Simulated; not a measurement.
Neutral curium inside a hard spherical wall (all orbitals vanish at R), configuration held at [Rn] 5f7 6d1 7s2 and not refilled when levels cross. Calculated with a radial shooting solver on a logarithmic mesh with Libxc functionals: scalar-relativistic Kohn-Sham, LDA (Slater exchange, VWN5 correlation), spin-polarised, spherical densities, point nucleus; open shells are filled with parallel spins first (spin-orbit coupling, left out, can overturn this in heavy ions). Eigenvalues in eV for spin up, with the zero of energy where the potential of the charges vanishes at infinity; a dash marks a level that is unbound or too diffuse for the functional's potential to be trusted. A positive occupied level is held by the wall or, in an anion where self-interaction has pushed it up, behind a barrier. The pressure on the wall is -dE/dV.

R (bohr)	E (hartree)	kinetic (hartree)	e(6p)	e(5f)	e(7s)	e(6d)	e(7p, empty)	e(7d, empty)	pressure (GPa)
free	-31210.6742	37484.331	-27.088	-8.201	-4.967	-2.602	-1.276	-	0
10	-31210.6725	37484.348	-26.970	-8.082	-4.877	-2.497	-0.978	3.020	0.0411
8	-31210.6610	37484.436	-26.538	-7.642	-4.504	-2.102	-0.141	5.702	0.494
7	-31210.6375	37484.581	-25.978	-7.066	-3.940	-1.564	0.977	8.494	1.79
4	-31209.6928	37488.842	-19.065	0.575	9.196	7.238	22.399	44.698	187
3	-31206.3996	37502.752	-6.741	14.065	41.670	25.220	67.058	104.38	1860
2.5	-31200.1829	37526.945	11.306	31.231	90.426	51.266	127.91	178.66	7570

Timing: 7 timed runs behind this needed 0.33 to 0.42 s of wall time each (median 0.35 s), on one thread (processor not recorded).
